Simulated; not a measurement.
Ideal-gas functions of CH₄BI (`BCI`) at 500 K and 1 bar, from a frequency run at PBE0-D4/def2-TZVP.

Molar mass 153.76 g/mol, point group Cs (symmetry number 1), electronic degeneracy 1, moments of inertia 23.976, 114.848, 131.146 u Å². Harmonic wavenumbers (cm⁻¹, unscaled): 244, 484, 550, 667, 913, 936, 1002, 1054, 1068, 1224, 1453, 2590, 2679, 3139, 3222.

Use S(trans) = R[1.5 ln M + 2.5 ln T − 1.1517]; rotational temperatures θ = 24.2544 K / I; S(rot) = R[ln(√π/σ · √(T³/θAθBθC)) + 1.5]; for each mode x = 1.438777 ν̃/T, S = R[x/(eˣ − 1) − ln(1 − e⁻ˣ)] and H = RT x/(eˣ − 1); 1 cm⁻¹ = 0.0119627 kJ/mol; R = 8.31446 J/(mol·K).

Problem. By hand: the entropy, in J/(mol·K).

Solution. Translation 182.4. Rotation: θ = 1.0116, 0.2112, 0.1849 K, giving 108.2. Vibration, mode by mode: 11.42, 6.20, 5.31, 4.06, 2.33, 2.21, 1.90, 1.69, 1.63, 1.14, 0.67, 0.04, 0.03, 0.01, 0.01, in all 38.7. Electronic 0.0. Sum 329.3 J/(mol·K).

Problem. By hand: H − E and G − E in kJ/mol, counted from the electronic energy.

Solution. Zero-point energy ½ × 21225 × 0.0119627 = 127.0; thermal vibration 12.2; translation, rotation and pV give 4 RT = 16.6. H − E = 155.8 kJ/mol, and G − E = 155.8 − 500 × 329.3/1000 = -8.8 kJ/mol.

Vibration gives 12 % of the entropy.

Wall-clock times of runs on this molecule (7 atoms): PBE0-D4/def2-TZVP relaxation, 13 s; PBE0-D4/def2-TZVP vibrational analysis, 66 s. They ran on 2 threads of Arm Neoverse V2. The hosts were shared with other jobs. The program was a development build.
